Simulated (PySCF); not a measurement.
## Property card for `C=C(CO)C(F)(F)CF`

Compound: C₅H₇F₃O.
SMILES with atom numbers: `[CH2:1]=[C:2]([CH2:3][OH:4])[C:5]([F:6])([F:7])[CH2:8][F:9]` (hydrogens: H10, H11 on C1; H12, H13 on C3; H14 on O4; H15, H16 on C8)

Among its groups: C=C double bond, alcohol and C–F bond.

From GFN2-xTB geometry:

| Property | Result |
| --- | --- |
| Point group of the GFN2-xTB geometry | C1 |
| Rotational constants A, B, C of the GFN2-xTB geometry | 2.092, 1.318, 1.057 GHz |

**B3LYP/def2-SVPD ground state and vertical TDDFT (core frozen in the response) (PySCF)**

| Quantity | Value |
| --- | --- |
| Dipole moment | 4.49 D |
| HOMO energy | -8.22 eV |
| LUMO energy | -1.13 eV |
| HOMO–LUMO gap | 7.09 eV |
| Lowest singlet excitation | 6.17 eV (201 nm, f = 0.008) |
| Strongest line among the 8 lowest singlet transitions | S4 at 7.22 eV (172 nm, f = 0.205) |
| Lowest triplet excitation (Tamm–Dancoff) | 4.44 eV |
| Static isotropic polarisability | 68.4 au |
| Electronic spatial extent ⟨r²⟩ about the centre of nuclear charge | 1167 bohr² |

From PBE0/pcSseg-1 ground state and GIAO shieldings, non-relativistic (PySCF):

| Property | Result |
| --- | --- |
| Lowest Hirshfeld atomic charge | -0.21 e on O4 |
| Highest Hirshfeld atomic charge | +0.18 e on C5 |
| 13C chemical shifts (computed TMS as zero) by class | 151.1 (C2), 129.1 (C1), 126.9 (C5), 89.2 (C8), 67.8 (C3) ppm |
| 1H chemical shifts (computed TMS as zero) by class | 6.07 (H10), 5.88 (H11), 5.07 (H15/H16), 4.69 (H12/H13), 0.59 (H14) ppm |
| Isotropic shieldings of nuclei other than C and H, by class | 305 (O4), 311 (F6/F7), 431 (F9) ppm |
| Mayer bond orders between heavy atoms | C1–C2 1.99, C2–C3 1.01, C3–O4 0.98, C2–C5 0.94, C5–F6 0.94, C5–F7 0.93, C5–C8 0.96, C8–F9 0.90 |

Monoisotopic mass from the formula: 140.0449 u.

With B = h/(8π²I), that is 505.379 GHz u Å² over I, the principal moments of inertia are 241.6, 383.4 and 478.0 u Å² (most abundant isotopes). S1 lies 0.92 eV below the HOMO–LUMO gap; its leading configuration is HOMO−1→LUMO, weight 0.53, beside HOMO→LUMO, weight 0.46. The 8 singlets span 6.17 to 8.07 eV, and their oscillator strengths add up to 0.43. The vertical singlet–triplet gap S1 − T1 is 1.73 eV (TDDFT singlet less Tamm–Dancoff triplet; S1: HOMO−1→LUMO, weight 0.53, beside HOMO→LUMO, weight 0.46; T1: HOMO→LUMO, weight 0.63).

The structure is a single GFN2-xTB conformer in the gas phase; no vibrational or solvent corrections. NMR classes are plain means over equivalent atoms (diastereotopic ones count apart unless rotation or inversion swaps them), as if these changed places fast; in this geometry the members of some classes differ.

For the TDDFT job (B3LYP/def2-SVPD), on one thread of an Arm Neoverse N1, shared host with 64 logical CPUs at a one-minute load of 58, this took 1.7 min and 0.99 GiB of memory at its peak.

The values belong to the conformer `[CH2:1]=[C:2]([CH2:3][OH:4])[C:5]([F:6])([F:7])[CH2:8][F:9]`: C1–C2–C3–O4 112°, C1–C2–C5–F6 22°, C2–C5–C8–F9 -178°, H–O4–C3–C2 180°.
